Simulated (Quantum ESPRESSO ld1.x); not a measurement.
The numbers below are computed, except where a source is named.
Isoelectronic series with 50 electrons, all held in the configuration [Kr] 4d10 4f4, which need not be the ground one along the series. Level of theory: Dirac Kohn-Sham, PW91, spin-unpolarised, spherical densities, point nucleus; open shells are shared between the two j in proportion to 2j + 1 (ld1.x of Quantum ESPRESSO 7.5). Total energies (hartree) and mean radii <r> (bohr):

ion    E (hartree)   4f7/2   4f5/2
Ra38+    -24227.56  0.3311  0.3275
Ac39+    -24906.76  0.3247  0.3212
Th40+    -25598.38  0.3187  0.3151
Pa41+    -26302.64  0.3128  0.3092
U42+     -27019.77  0.3072  0.3036
Np43+    -27750.01  0.3018  0.2981
Pu44+    -28493.63  0.2966  0.2929
Am45+    -29250.90  0.2915  0.2878
Cm46+    -30022.12  0.2867  0.2830
Bk47+    -30807.58  0.2820  0.2783
Cf48+    -31607.62  0.2775  0.2737
Es49+    -32422.58  0.2731  0.2693
Fm50+    -33252.84  0.2688  0.2650
Md51+    -34098.77  0.2647  0.2609

Run times: 14 timed runs behind this took 1.2 to 1.7 s of wall time each (median 1.5 s), on one thread (processor not recorded).
